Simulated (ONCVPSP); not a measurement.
# aluminium ONCV: all-electron and pseudo phase curves

```
Element                 : Al (Z = 13)
Generator               : ONCVPSP 4.0.1
Type                    : optimised norm-conserving Vanderbilt (ONCV)
Functional              : PBEsol
Relativity              : scalar-relativistic
Frozen core             : [Ne]
Valence charge          : 3
Reference configuration : 3s2 3p1
Partial waves           : 3s: rc 2.05 bohr, ncon 4, nbas 7, qcut 2.8 1/bohr, 1 projector; 3p: rc 2.55 bohr, ncon 5, nbas 10, qcut 3.7 1/bohr, 3 projectors, debl 2.2 Ha; d scattering state at 0.04 Ha: rc 2.60 bohr, ncon 5, nbas 9, qcut 3.3 1/bohr, 2 projectors, debl 0.9 Ha
Local potential         : polynomial inside 1.40 bohr (lpopt 2, dvloc0 1 Ha)
Core correction         : none
```

The phase is arctan(r·R′/R) of the radial function R(r), unwrapped; energies in Ha, scanned from -2 to 5 Ha. A pole is an energy at which the radial function vanishes at the test radius. The pseudo phase is shifted by a multiple of π to meet the all-electron one at the reference energy, and phase errors are pseudo minus all-electron; the curves can meet again beyond the range given. Levels narrower than the energy grid can be missing from the lists of poles.

```csv
channel,radius (bohr),reference energy (Ha),"poles, all-electron","poles, pseudo",unbroken range about the reference energy with phases within 0.05 rad,phase error 1 Ha above the reference energy (rad)
s,2.08,-0.28,1.26,"0.98, 3.14",below 1.0,-0.029
p,2.58,-0.10,"0.78, 4.21","0.78, 4.21",the whole range,-0.000
d,2.65,0.04,"1.11, 3.79","1.11, 3.81",below 5.0,-0.000
```

Phases in the s channel:

| E (Ha) | all-electron | pseudo |
| --- | --- | --- |
| -1.98 | 1.164 | 1.156 |
| -1.80 | 1.123 | 1.114 |
| -1.62 | 1.070 | 1.060 |
| -1.44 | 0.999 | 0.988 |
| -1.26 | 0.900 | 0.888 |
| -1.08 | 0.755 | 0.741 |
| -0.90 | 0.533 | 0.519 |
| -0.72 | 0.197 | 0.185 |
| -0.54 | -0.238 | -0.244 |
| -0.36 | -0.645 | -0.646 |
| -0.18 | -0.935 | -0.935 |
| 0.00 | -1.124 | -1.127 |
| 0.18 | -1.250 | -1.258 |
| 0.36 | -1.339 | -1.352 |
| 0.54 | -1.406 | -1.426 |
| 0.72 | -1.458 | -1.488 |
| 0.90 | -1.501 | -1.544 |
| 1.08 | -1.538 | -1.603 |
| 1.26 | -1.571 | -1.673 |
| 1.44 | -1.602 | -1.778 |
| 1.62 | -1.632 | -2.003 |
| 1.80 | -1.662 | -2.856 |
| 1.98 | -1.694 | -4.088 |
| 2.16 | -1.729 | -4.407 |
| 2.34 | -1.769 | -4.527 |
| 2.52 | -1.819 | -4.593 |
| 2.70 | -1.882 | -4.638 |
| 2.88 | -1.970 | -4.672 |
| 3.06 | -2.102 | -4.701 |
| 3.24 | -2.319 | -4.726 |
| 3.42 | -2.694 | -4.750 |
| 3.60 | -3.247 | -4.774 |
| 3.78 | -3.747 | -4.798 |
| 3.96 | -4.053 | -4.824 |
| 4.14 | -4.229 | -4.853 |
| 4.32 | -4.339 | -4.888 |
| 4.50 | -4.413 | -4.931 |
| 4.68 | -4.467 | -4.987 |
| 4.86 | -4.507 | -5.067 |

The ONCVPSP run behind this needed 4.3 s on one thread (processor not recorded).
